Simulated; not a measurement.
One change: `C[SiH2][GeH2][F]` becomes `BO[SiH2][GeH2][F]`.

PBE0-D4/def2-TZVP geometries, multiplicity 1. Each molecule was computed in one conformer, which needn't be the lowest.

Scalar relativity is left out up to krypton.

```json
{"property": "HOMO energy (PBE0/def2-TZVPP) / eV", "`C[SiH2][GeH2][F]`": "-8.11"}
{"property": "HOMO energy (PBE/def2-TZVPP) / eV", "`C[SiH2][GeH2][F]`": "-6.90"}
{"property": "HOMO–LUMO gap (PBE/def2-TZVPP) / eV", "`C[SiH2][GeH2][F]`": "5.54"}
{"property": "size of the dipole moment (PBE/def2-TZVPP) / D", "`C[SiH2][GeH2][F]`": "2.14"}
{"property": "LUMO energy (ωB97M-V/def2-TZVPP) / eV", "`C[SiH2][GeH2][F]`": "1.26"}
{"property": "HOMO–LUMO gap (PBE0/def2-TZVPP) / eV", "`C[SiH2][GeH2][F]`": "7.59"}
```

Task: Give the same properties after the change, and the shifts. (An estimate is asked.)

Result: The calculation gave: 
```
                                      property  `BO[SiH2][GeH2][F]`  shift
            HOMO energy (PBE0/def2-TZVPP) / eV                -8.37  -0.26
             HOMO energy (PBE/def2-TZVPP) / eV                -7.17  -0.27
           HOMO–LUMO gap (PBE/def2-TZVPP) / eV                 5.35  -0.19
size of the dipole moment (PBE/def2-TZVPP) / D                 2.39   0.25
         LUMO energy (ωB97M-V/def2-TZVPP) / eV                 0.90  -0.36
          HOMO–LUMO gap (PBE0/def2-TZVPP) / eV                 7.45  -0.14
```

With PBE0 the HOMO falls by 0.26 eV and the LUMO falls by 0.40 eV, so the gap narrows by about 0.14 eV. PBE moves the HOMO by -0.27 eV and ωB97M-V by -0.26 eV. Dipoles are sizes alone; their direction can turn.

Positive LUMOs are unbound, so they and the gaps depend on the basis.

Wall times of runs on species here (11 atoms): PBE0-D4/def2-TZVPP single point (2 runs), 2.8 to 4.6 s each; B97M-V/def2-TZVPP single point, 10 s; wB97M-V/def2-TZVPP single point (2 runs), 11 to 17 s each; PBE0-D4/def2-TZVP relaxation (2 runs), 41 s to 2.6 min each; PBE0-D4/def2-TZVP vibrational analysis, 2.4 min. They ran on 4 threads of Arm Neoverse V1 or Arm Neoverse V2 (where recorded). Some hosts were shared, so the times are rough. The program was a development build.
